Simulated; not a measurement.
A set of 12 reactions (hydrolysis), with CCSD(T)/CBS values in kJ/mol:

```csv
reaction,ΔE
`[OH][Mg][N]([SiH3])[SiH3]` + H₂O → `[OH][Mg][OH]` + `[SiH3]N[SiH3]`,-15.9
`C[SiH2]C(F)Br` + H₂O → `C[SiH2]C(O)F` + HBr,11.9
`BC([SiH3])S[SiH3]` + H₂O → `BC(O)[SiH3]` + `[SiH3]S`,63.5
`C[SiH](F)[SnH3]` + H₂O → `[OH][SnH3]` + `C[SiH2]F`,4.5
`[CH3][In]([Cl])[Cl]` + H₂O → `[CH3][In]([OH])[Cl]` + HCl,92.2
`C=C=CCO` + H₂O → `C=C=CO` + CH₃OH,63.9
`CNCS` + H₂O → `OCS` + CH₃NH₂,31.5
`CBCC(O)=S` + H₂O → `CBO` + `CC(O)=S`,-156.6
`BN=CF` + H₂O → `BN=CO` + H–F,-25.4
`CC[SiH](O)F` + H₂O → `O[SiH](O)F` + `CC`,-119.8
`CCCCBr` + H₂O → `CCCCO` + HBr,43.8
`[SiH3]C1BO1` + H₂O → `O[SiH3]` + `B1CO1`,-85.9
```

Computed with an electronic-structure code on PBE0-D4/def2-TZVP structures; ΔE is electronic, products minus reactants. CCSD(T)/CBS adds triple-zeta CCSD(T) − MP2 to the extrapolated MP2 energy (def2 sets, frozen cores). This one scheme is used for every species. Functionals use def2-TZVPP. B3LYP here is the variant with VWN-RPA as its local correlation; programs differ in this. Elements past krypton have def2 core potentials. For Br, In, Mg, Sn outer-core shells are correlated without core-valence functions, which leaves a few kJ/mol of doubt a bond. Scalar relativity is left out up to krypton. One conformer a species, not always the lowest.

(1) Give the mean, mean absolute and largest difference (level minus CCSD(T)/CBS, kJ/mol) for: PBE-D4, PBE0-D4, B3LYP-D4, ωB97X-V, ωB97M-V, B2PLYP, PBE, r2SCAN, PBE0, HF/def2-TZVPP, SCS-MP2/def2-TZVPP, CCSD(T)/def2-TZVPP, SCS-MP2/def2-QZVPP, HF/CBS(def2). (Estimate.)

The largest T1 diagnostic in the set is 0.017, for `CC(O)=S` (customary mark 0.02).

CCSD(T)/CBS is a level of theory with its own doubt, and the functionals carry their triple-zeta basis error, so these figures describe this set and don't rank the functionals.

Results:

(1) Computed: 
```json
{"level": "PBE-D4", "mean": "-2.0", "mean absolute": "6.7", "largest": "-14.6"}
{"level": "PBE0-D4", "mean": "-1.3", "mean absolute": "5.7", "largest": "11.4"}
{"level": "B3LYP-D4", "mean": "-5.7", "mean absolute": "6.6", "largest": "-12.3"}
{"level": "ωB97X-V", "mean": "-6.9", "mean absolute": "7.7", "largest": "-14.5"}
{"level": "ωB97M-V", "mean": "-5.2", "mean absolute": "6.2", "largest": "-12.3"}
{"level": "B2PLYP", "mean": "-8.6", "mean absolute": "9.0", "largest": "-15.3"}
{"level": "PBE", "mean": "-5.8", "mean absolute": "8.6", "largest": "-24.5"}
{"level": "r2SCAN", "mean": "-6.6", "mean absolute": "7.3", "largest": "-18.5"}
{"level": "PBE0", "mean": "-4.8", "mean absolute": "7.1", "largest": "-18.9"}
{"level": "HF/def2-TZVPP", "mean": "-14.9", "mean absolute": "19.2", "largest": "-24.6"}
{"level": "SCS-MP2/def2-TZVPP", "mean": "-4.8", "mean absolute": "4.8", "largest": "-12.3"}
{"level": "CCSD(T)/def2-TZVPP", "mean": "-3.4", "mean absolute": "3.4", "largest": "-7.0"}
{"level": "SCS-MP2/def2-QZVPP", "mean": "-3.0", "mean absolute": "3.3", "largest": "-11.2"}
{"level": "HF/CBS(def2)", "mean": "-15.0", "mean absolute": "19.2", "largest": "-25.3"}
```

Wall-clock times of runs on species here (2 to 15 atoms): PBE-D4/def2-TZVPP single point (36 runs), 0.2 to 8 s each on 2 to 4 threads, plus one NVIDIA H100 GPU for one of the runs; B3LYP-D4/def2-TZVPP single point (36 runs), 0.25 to 10 s each on 2 to 4 threads, plus one NVIDIA H100 GPU for one of the runs; wB97X-V/def2-TZVPP single point (36 runs), 0.4 to 15 s each on 2 to 4 threads, plus one NVIDIA H100 GPU for one of the runs; CCSD(T)/def2-QZVPP single point (10 runs), 0.75 s to 4.8 min each on 2 to 4 threads, plus one NVIDIA H100 GPU for 2 of the runs; CCSD(T)/def2-TZVPP single point (36 runs), 0.25 s to 17 min each on 2 to 4 threads, plus one NVIDIA H100 GPU for 5 of the runs; PBE0-D4/def2-TZVP vibrational analysis (31 runs), 0.8 s to 3.7 min each on 2 to 4 threads, plus one NVIDIA H100 GPU for one of the runs. They ran on various AMD EPYC, Arm Neoverse and Intel Xeon processors (where recorded). Some hosts and some GPUs were shared with other jobs. The program was a development build.
